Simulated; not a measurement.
The multiplicity was assumed; other spin states weren't computed.

Cartesian coordinates (Å):
```xyz
8

B      0.0000     0.0000     0.0009
B      1.8037     0.0005    -0.0005
B      1.1242     1.4105    -0.0017
B     -0.4019     1.7584    -0.0017
B     -1.6253     0.7822    -0.0007
B     -1.6249    -0.7830     0.0009
B     -0.4009    -1.7586     0.0016
B      1.1250    -1.4099     0.0010
```
Charge 0, spin multiplicity 3.

The numbers are results of an electronic-structure code with frozen-core CCSD(T)/def2-SVPD // PBE0-D3(BJ)/def2-SVP, not measurements.

HF energy: -197.02589 Ha
MP2 correlation energy: -0.64620 Ha

Task: Estimate the CCSD correlation energy, the (T) correction, the total energy and the T1 diagnostic.

Result: 
```
Property                         Value
-----------------------  -------------
CCSD correlation energy    -0.66396 Ha
(T) correction             -0.05228 Ha
CCSD(T) total energy     -197.74212 Ha
T1 diagnostic                    0.020
```
